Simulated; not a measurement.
One start relaxed at several levels (unnamed code in def2-TZVP; PBE unrestricted, r2SCAN unrestricted, B3LYP (VWN5) unrestricted, PBE0 unrestricted): Al(OH)3, multiplicity 1.

```xyz
7

Al     0.0228    -0.0099    -0.0002
O     -1.0718    -1.2823     0.1034
H     -1.9128    -1.3968    -0.2991
O     -0.3507     1.3293    -0.9430
H      0.0835     2.1217    -1.1623
O      1.4085    -0.0762     0.8939
H      1.8206    -0.6857     1.4073
```
Charge 0, spin multiplicity 1.

Bonds are judged by distance (1.2 times the sum of covalent radii, 1.32 for bridging hydrogen, 1.5 where pieces are held stiffly; atoms across a flat four-ring of two O, N, S or halogen bridges, and doubly bridged s-block atoms, are not joined).

```json
[
 {"level": "PBE", "first stationary point": "minimum", "lowering from it (kcal/mol)": "0.0", "final structure": "same bonds, trigonal planar", "point group": "C3h", "Al–O bonds (Å)": "1.708", "O–H bonds (Å)": "0.967", "lowest mode (cm⁻¹)": "214", "rough cost (core-s, shared machine)": "90"},
 {"level": "r2SCAN", "first stationary point": "minimum", "lowering from it (kcal/mol)": "0.0", "final structure": "same bonds, trigonal planar", "point group": "C3h", "Al–O bonds (Å)": "1.691", "O–H bonds (Å)": "0.958", "lowest mode (cm⁻¹)": "220", "rough cost (core-s, shared machine)": "100"},
 {"level": "B3LYP (VWN5)", "first stationary point": "minimum", "lowering from it (kcal/mol)": "0.0", "final structure": "same bonds, trigonal planar", "point group": "C3h", "Al–O bonds (Å)": "1.694", "O–H bonds (Å)": "0.958", "lowest mode (cm⁻¹)": "225", "rough cost (core-s, shared machine)": "100"},
 {"level": "PBE0", "first stationary point": "minimum", "lowering from it (kcal/mol)": "0.0", "final structure": "same bonds, trigonal planar", "point group": "C3h", "Al–O bonds (Å)": "[?]", "O–H bonds (Å)": "[?]", "lowest mode (cm⁻¹)": "[?]", "rough cost (core-s, shared machine)": "100"}
]
```

Task: Estimate the withheld PBE0 entries.

Result: 
- PBE0, Al–O bonds (Å): 1.689
- PBE0, O–H bonds (Å): 0.956
- PBE0, lowest mode (cm⁻¹): 222

No other multiplicity that converged ends lower. At the end point <S²> = 0.00.
